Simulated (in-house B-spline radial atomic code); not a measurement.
Whole-atom quantities along the 74-electron series, configuration 1s2 2s2 2p6 3s2 3p6 3d10 4s2 4p6 4d10 4f14 5s2 5p6 5d3/2(4) 5d5/2(2). Breit and QED terms are first order and not part of the total energy; the density at the nucleus is averaged over the nuclear charge. Computed with an all-electron radial atomic-structure program (B-spline basis): Dirac-Hartree-Fock, jj configuration that fills j = l - 1/2 first, finite nuclei.

For ions that NIST doesn't list, the configuration is carried over from the isoelectronic series.

```tsv
ion	Z	E/Z² (Eh)	Σ<r²> (bohr²)	n(0)/Z³ (bohr⁻³)	Lamb diamagnetic shielding (ppm)	repulsion over attraction	Breit energy (eV)	vacuum polarisation (eV)
Rg37+	111	-3.6953	6.6601	19.416	19560.2	0.099812	2018.08	-738.39
Cn38+	112	-3.7182	6.4525	20.606	19950.4	0.098419	2091.59	-789.46
Fl40+	114	-3.7652	6.0642	23.28	20767.8	0.095623	2246.52	-903.68
Mc41+	115	?	?	?	?	?	?	?
Lv42+	116	?	?	?	?	?	?	?
Ts43+	117	-3.8387	5.5417	28.203	22100.1	0.091394	2500.75	-1111.18
Og44+	118	-3.8641	5.3816	30.12	22576.3	0.089974	2591.92	-1191.7
```

**Question.** Fill in the row of Mc41+.

**Answer.** E/Z² (Eh): -3.7893; Σ<r²> (bohr²): 5.8825; n(0)/Z³ (bohr⁻³): 24.833; Lamb diamagnetic shielding (ppm): 21197.6; repulsion over attraction: 0.094215; Breit energy (eV): 2328.27; vacuum polarisation (eV): -967.92.

**Question.** Fill in the row of Lv42+.

**Answer.** E/Z² (Eh): -3.8137; Σ<r²> (bohr²): 5.7085; n(0)/Z³ (bohr⁻³): 26.427; Lamb diamagnetic shielding (ppm): 21640.7; repulsion over attraction: 0.092808; Breit energy (eV): 2412.9; vacuum polarisation (eV): -1036.62.

**Question.** With what power of Z does the column «Σ<r²> (bohr²)» change over this range?

**Answer.** A fit of the logarithm of its size against log Z from Z = 111 to 118 has slope -3.49. Unscreened non-relativistic hydrogenic orbitals would give -2.

Timing: 7 timed runs behind this took 0.74 to 1.3 s of wall time each (median 1.2 s), on one thread (processor not recorded).
